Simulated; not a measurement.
At I, configuration [Xe] 4f14 5d9 6s2 6p6 (not the ground configuration). All-electron calculation, scalar-relativistic Kohn-Sham, LDA (Slater exchange, Perdew-Wang correlation), spin-polarised, spherical densities, point nucleus; open shells are filled with parallel spins first (spin-orbit coupling, left out, can overturn this in heavy ions). Program: a radial shooting solver on a logarithmic mesh with Libxc functionals.

Radial electron density D(r) = 4 pi r^2 rho(r):

r (bohr)  D(r) (e/bohr)    spin D(r)
0.003125          61.27  -0.00000511
0.004236          81.48  -0.00000646
0.00574           101.4  -0.00000644
0.00778           116.0     8.87e-07
0.01054           119.8    0.0000433
0.01429           112.8     0.000246
0.01937           106.0      0.00112
0.02625           116.9      0.00452
0.03557           146.5       0.0158
0.04821           162.9       0.0460
0.06534           142.6        0.103
0.08784           128.5        0.156
0.119             150.7        0.120
0.1613            137.1      0.00432
0.2187            91.81       0.0872
0.2963            101.5        0.321
0.4016            91.98        0.137
0.5443            46.59       0.0606
0.7377            30.31        0.807
0.9998            21.15         1.21
1.355             10.37        0.694
1.822             6.092        0.194
2.469             3.615       0.0144
3.346             1.394      -0.0113
4.535            0.2959     -0.00524
6.146           0.02962    -0.000849
8.329          0.001128   -0.0000480

D(r) has 4 maxima, at r = 0.00997, 0.0471, 0.131, 0.331 bohr, and minima at 0.0195, 0.0837, 0.237 bohr, inside which lie 1.86, 10.92, 30.10 electrons.

Run time: the run behind this took 0.36 s of wall time on one thread (processor not recorded).
